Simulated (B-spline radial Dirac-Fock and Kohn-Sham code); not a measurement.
**M3 emission of At³⁺**

System: the At³⁺ ion in the configuration [Xe] 4f14 5d10 6s2 6p2.

The computed values come from an atomic code on a B-spline grid: one-electron (LDA, Dirac) transition rates at Dirac-Fock energies.

```csv
line,multipole,energy (eV),width (meV),share (%)
M3-M4,E1,512.7,0.137,0.164
M3-M5,E1,633.8,2.46,2.94
M3-N1,E1,2370.5,12.7,15.1
M3-N2,E2,2510.6,0.0381,0.0455
M3-N3,E2,2657.9,0.0320,0.0381
M3-N4,E1,2884.8,6.33,7.55
Mγ,E1,2912.3,48.5,57.8
M3-N6,E2,3210.4,0.0945,0.113
M3-N7,E2,3216.7,0.560,0.668
M3-O1,E1,3217.5,2.95,3.52
M3-O4,E1,3376.2,1.08,1.29
M3-O5,E1,3380.1,8.39,10.0
M3-P1,E1,3404.7,0.548,0.653
```

The listed lines hold 100.0 % of the radiative rate. The radiative width is 0.0838 eV in the length form and 0.0832 eV in the velocity form; the two differ because the transition energies are not eigenvalue differences of the potential that gave the orbitals.
